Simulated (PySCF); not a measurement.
The PySCF input:
```python
from pyscf import gto, scf, dft, solvent

mol = gto.M(
    atom='''
C    -2.18619586   -0.81119345    0.31827977
O    -1.22506704    0.19565229    0.12834127
Si    0.35272711    0.13461466   -0.03637448
O     1.06846503   -0.79930831    1.05421081
F     0.82156457    1.64830747    0.04849135
F     0.81683687   -0.32382187   -1.49682571
H    -1.91666339   -1.44593457    1.16298443
H    -2.27518101   -1.42675414   -0.57847466
H    -3.13705377   -0.31763881    0.51820291
H     2.01509671   -0.91823935    1.07144382
''',
    basis='6-31g',
    verbose=4,
)

mf = dft.RKS(mol)
mf.xc = 'b3lyp'
mf = mf.PCM()
mf.with_solvent.method = 'IEF-PCM'
mf.with_solvent.eps = 32.613
mf.with_solvent.vdw_scale = 1.0
mf.kernel()
mf.analyze()
```

Task: Predict the total energy from B3LYP/6-31G, IEF-PCM(methanol) (PySCF).

Result: -680.1721 Eh

Task: Estimate the HOMO-LUMO gap that B3LYP/6-31G, IEF-PCM(methanol) returns for this input.

Result: 9.09 eV

Task: Estimate the nuclear repulsion energy that B3LYP/6-31G, IEF-PCM(methanol) returns for this input.

Result: 350.0150 Eh

Task: Give the dipole moment at the level B3LYP/6-31G, IEF-PCM(methanol).

Result: 3.54 D

Task: What number of basis functions does B3LYP/6-31G, IEF-PCM(methanol) give?

Result: 66

Task: Roughly what does it cost on one core?

Result: about 15 core-seconds (a rough figure).
